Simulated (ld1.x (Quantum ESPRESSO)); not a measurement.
**gold: TM pseudisation with PBE, scalar-relativistic reference atom.**

The input file (ld1.x (Quantum ESPRESSO) 7.5):

```
&input
   title='Au', zed=79., rel=1, dft='PBE', iswitch=3,
   config='[Xe] 4f14 5d10 6s0 6p0',
   nld=4, rlderiv=2.50, eminld=-11.0, emaxld=5.0, deld=0.04
 /
 &inputp
   pseudotype=2, tm=.true., lloc=-2, rcloc=1.50,
   nlcc=.true., new_core_ps=.true., rcore=0.40,
   file_pseudopw='Au.UPF', file_wfcaegen='ae.wfc', file_wfcncgen='nc.wfc', file_beta='beta', file_chi='chi'
 /
4
5S  1  0   2.00   0.00  1.20  1.20  0.0
5P  2  1   6.00   0.00  1.55  1.55  0.0
5D  3  2  10.00   0.00  2.30  2.30  0.0
4F  4  3  14.00   0.00  0.45  0.45  0.0
 &test
   configts(1)='4f14 5s2 5p6 5d10 6s0 6p0'
 /
```

Command:

```bash
ld1.x < Au.in > Au.out
```

Output (shortened: banner, matrices, multipoles, cross overlaps and the repeated all-electron block are left out):

```
[... start of the log left out ...]
     s(6P/6P) =  1.000000  <r> =   3.6529  <r2> =   15.2447  r(max) =   3.0589

     ------------------------ End of All-electron run ------------------------

     --------------------- Generating NC pseudopotential ---------------------

      Generating local potential from pseudized AE potential:
      Matching radius rcloc =   1.5000
      Enforcing V''(0)=0 (lloc=-2)

      Local pseudo, rcloc= 1.500 Estimated cut-off energy=    14.44 Ry

      Computing core charge for nlcc:

       r > 0.40 : true rho core
      Core charge pseudized with two Bessel functions
      Integrated core pseudo-charge :  21.64

      Wfc   5S  rcut= 1.198  Using Troullier-Martins method

      Wfc   5P  rcut= 1.538  Using Troullier-Martins method

      Wfc   5D  rcut= 2.295  Using Troullier-Martins method

      Wfc   4F  rcut= 0.452  Using Troullier-Martins method

     ------------------- End of pseudopotential generation -------------------

     Computing logarithmic derivative in   2.48885

 %%%%%%%%%%%%%%%%%%%%%%%%%%%%%%%%%%%%%%%%%%%%%%%%%%%%%%%%%%%%%%%%%%%%%%%%%%%%%%
     Error in routine run_pseudo (1):
     Errors in PS-KS equation
 %%%%%%%%%%%%%%%%%%%%%%%%%%%%%%%%%%%%%%%%%%%%%%%%%%%%%%%%%%%%%%%%%%%%%%%%%%%%%%

     stopping ...
```

The run stopped because the pseudo-atom solver did not find the valence states with the expected number of nodes, which is the usual sign of a ghost state.

The run took about 0.64 s on one core of a shared server CPU.
